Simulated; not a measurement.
The numbers below are computed, except where a source is named.
The mean radii <r> (bohr) of the occupied orbitals of an atom or ion are listed with their occupations. Level of theory: Dirac Kohn-Sham, RPBE, spin-unpolarised, spherical densities, finite nucleus; Fermi nuclear charge, rms radius of each element as measured or else 0.836 A^(1/3) + 0.57 fm (a radial shooting solver on a logarithmic mesh with Libxc functionals).

orbital  occ.      <r>
1s1/2       2  0.01240
2s1/2       2  0.05116
2p1/2       2  0.04100
2p3/2       4  0.05209
3s1/2       2   0.1336
3p1/2       2   0.1250
3p3/2       4   0.1448
3d3/2       4   0.1244
3d5/2       6   0.1301
4s1/2       2   0.2887
4p1/2       2   0.2858
4p3/2       4   0.3239
4d3/2       4   0.3182
4d5/2       6   0.3292
4f5/2       6   0.3131
4f7/2       8   0.3184
5s1/2       2   0.5900
5p1/2       2   0.6086
5p3/2       4   0.6884
5d3/2       4   0.7549
5d5/2       6   0.7821
6s1/2       2    1.283
6p1/2       2    1.418
6p3/2       4    1.659
5f5/2       6    1.091
5f7/2       2    1.122
6d3/2       2    2.396

Name the element and its charge. Open shells, if any, fill j = l - 1/2 first.

Answer. Z = 98, californium, charge +2: Cf2+ in [Rn] 5f8 6d2. The 1s radius gives Z: for a bare nucleus <r> = (2 gamma + 1)/(2Z) with gamma = sqrt(1 - (Z/c)^2), 0.01223 bohr for Z = 98, and screening makes it slightly larger (0.01240 here). The occupations add up to 96, and the charge is Z minus that.

The calculation behind this took 0.22 s on one thread (processor not recorded).
